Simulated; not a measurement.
Species: Br32+. Configuration: [He] 2s1. Calculated with a radial shooting solver on a logarithmic mesh with Libxc functionals: scalar-relativistic Kohn-Sham, PBEsol, spin-polarised, spherical densities, point nucleus; open shells are filled with parallel spins first.

Normalised radial functions P(r) = r R(r), r in bohr:

```
   r/bohr * 1s down (the largest magnitude, 4.35, reaches the edge; | marks zero)
  0.00144 |       *
 0.001983 |          *
 0.002753 |             *
 0.003791 |                  *
 0.005263 |                       *
 0.007247 |                              *
 0.009981 |                                     *
  0.01385 |                                             *
  0.01908 |                                                   *
  0.02628 |                                                      *
  0.03648 |                                                    *
  0.05023 |                                            *
  0.06973 |                              *
  0.09603 |                *
   0.1322 |      *
   0.1836 | *
   0.2528 *
   0.3482 *
   0.4833 *
   0.6656 *
   0.9239 *
    1.272 *
```

1s down: eigenvalue -15908.7 eV, 0 radial nodes, <r> = 0.0425 bohr, 90 % of the charge inside 0.0758 bohr.

Time and hardware: the run behind this took 0.09 s of wall time on one thread (processor not recorded).
